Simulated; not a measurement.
Reaction (substitution at a C–C bond): `O=C(/C=C(\O)c1ccccc1)C(F)(F)F` + `CCS` → `CCSc1ccccc1` + `O=C(/C=C/O)C(F)(F)F`

Computed with an electronic-structure code on PBE0-D4/def2-TZVP structures; ΔE is electronic, products minus reactants. CCSD(T)/CBS adds triple-zeta CCSD(T) − MP2 to the extrapolated MP2 energy (def2 sets, frozen cores). Double bonds are as drawn, so ΔE can hold a change between cis and trans. DFT in def2-TZVPP. HSE06 is defined as in plane-wave codes. One conformer a species, not always the lowest.

Q: Is it downhill or uphill in electronic energy at CCSD(T)/CBS, and by how much? (An estimate is asked.)

A: The calculation gave: Uphill: ΔE = +0.08 eV.

Q: What do these levels give: HSE06-D4, BHLYP-D4, CAM-B3LYP-D4, PBE-QIDH, CCSD(T)/def2-TZVPP, HF/CBS(def2)? (Best estimate.)

A: the program gave: HSE06-D4 0.06, BHLYP-D4 0.09, CAM-B3LYP-D4 0.09, PBE-QIDH 0.07, CCSD(T)/def2-TZVPP 0.11, HF/CBS(def2) 0.10 eV.

Largest T1 diagnostic among the species: 0.015.

Leaving LDA and LC-ωPBE aside and taking each functional with its dispersion term where it has one, the values, not all of them listed here, spread over 0.10 eV, from revPBE-D4 to B97M-V. LDA lies +0.07 eV from PBE without D4. From BLYP to BHLYP (50 % exact exchange), in def2-TZVPP and without D4, ΔE moves by +0.07 eV.

Wall-clock times of runs on species here: PBE0-D4/def2-TZVP vibrational analysis (2 runs), 50 s to 2.3 min each. They ran on 2 to 4 threads of AMD EPYC 7R13 or Intel Xeon Platinum 8259CL, plus one NVIDIA H100 GPU for one of the runs. Shared hosts and GPUs; development build.
